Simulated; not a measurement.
Start from `[CH3][GeH]([F])[CH2]F` and change one atom or group to get `[CH3][GeH]([F])[GeH3]`.

PBE0-D4/def2-TZVP geometries, multiplicity 1. Each molecule was computed in one conformer, which needn't be the lowest.

Scalar relativity is left out up to krypton.

```json
{"property": "LUMO energy (B3LYP/def2-TZVPP) / eV", "`[CH3][GeH]([F])[CH2]F`": "0.36"}
{"property": "HOMO–LUMO gap (PBE/def2-TZVPP) / eV", "`[CH3][GeH]([F])[CH2]F`": "6.73"}
{"property": "LUMO energy (ωB97M-V/def2-TZVPP) / eV", "`[CH3][GeH]([F])[CH2]F`": "2.29"}
{"property": "LUMO energy (PBE/def2-TZVPP) / eV", "`[CH3][GeH]([F])[CH2]F`": "-0.26"}
{"property": "size of the dipole moment (ωB97M-V/def2-TZVPP) / D", "`[CH3][GeH]([F])[CH2]F`": "2.57"}
{"property": "HOMO–LUMO gap (ωB97M-V/def2-TZVPP) / eV", "`[CH3][GeH]([F])[CH2]F`": "13.01"}
```

Problem. Give the same properties after the change, and the shifts. (Estimate.)

Solution. Computed: 
| property | `[CH3][GeH]([F])[GeH3]` | shift |
| --- | --- | --- |
| LUMO energy (B3LYP/def2-TZVPP) / eV | -0.33 | -0.69 |
| HOMO–LUMO gap (PBE/def2-TZVPP) / eV | 5.92 | -0.81 |
| LUMO energy (ωB97M-V/def2-TZVPP) / eV | 1.72 | -0.57 |
| LUMO energy (PBE/def2-TZVPP) / eV | -0.96 | -0.70 |
| size of the dipole moment (ωB97M-V/def2-TZVPP) / D | 2.31 | -0.26 |
| HOMO–LUMO gap (ωB97M-V/def2-TZVPP) / eV | 11.81 | -1.20 |

With PBE0 the HOMO rises by 0.41 eV and the LUMO falls by 0.76 eV, so the gap narrows by about 1.17 eV. PBE moves the HOMO by 0.11 eV and ωB97M-V by 0.63 eV. Dipoles are sizes alone; their direction can turn.

B3LYP here is the variant with VWN-RPA as its local correlation; programs differ in this.

Positive LUMOs are unbound, so they and the gaps depend on the basis.

Wall-clock times of runs on species here (11 atoms): PBE0-D4/def2-TZVPP single point (2 runs), 4.2 to 6 s each on 2 to 4 threads; wB97M-V/def2-TZVPP single point (2 runs), 15 to 19 s each on 2 to 4 threads; PBE0-D4/def2-TZVP relaxation (2 runs), 6.5 to 51 s each on 2 to 4 threads, plus one NVIDIA H100 GPU for one of the runs. They ran on AMD EPYC 7R13 or Arm Neoverse V1. The hosts and some GPUs were shared, and the program was a development build.
